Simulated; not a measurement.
Dynamic dipole polarisability and lines of the silicon ion Si4+, [Ne]. Method: non-relativistic Kohn-Sham, exchange-only LDA, spin-polarised, spherical densities, point nucleus; computed with a radial shooting solver on a logarithmic mesh with Libxc functionals. Time-dependent linear response with the Hartree and adiabatic exchange-only LDA kernel, continuum included through the Sternheimer equations. Lines are the poles of the dipole polarisability below minus the highest occupied eigenvalue, found on a grid refined at the orbital gaps; the lowest seven at most are given, and weak or close lines can be missed. The first line takes the name of the lowest orbital gap if no other gap lies below it; otherwise a line is named after a gap within 0.6 % of it, if that gap stands alone.

photon energy (eV)  alpha (bohr^3)
0                           0.1732
7.209                       0.1736
16.820                      0.1756
26.432                      0.1792
36.043                      0.1840
45.655                      0.1893
55.267                      0.2053
64.878                      0.2227
74.490                      0.2492
84.101                      0.2964
93.713                      0.4520
103.32                      0.2208
112.94                      0.5714
122.55                     -0.4992
132.16                      -2.522

Lines (eV, oscillator strength): 98.170 (12.63 nm, 2p-3s), f = 0.197; 119.68 (10.36 nm, unassigned), f = 0.792; 124.57 (9.953 nm, 2p-4s), f = 0.0304; 131.86 (9.403 nm, 2p-4d), f = 0.289; 137.21 (9.036 nm, unassigned), f = 0.141. Higher lines, where found, are left out when the end of the mesh affects them. Those listed give 44 % of the static polarisability (sum of f/w^2). Orbital energy gaps for comparison: 2p-3s 97.780 eV; 2p-3d 118.71 eV; 2p-4s 124.45 eV; 2p-4d 131.40 eV; 2p-5s 133.79 eV.

Cost: the run behind this took 2.8 s of wall time on one thread (processor not recorded).
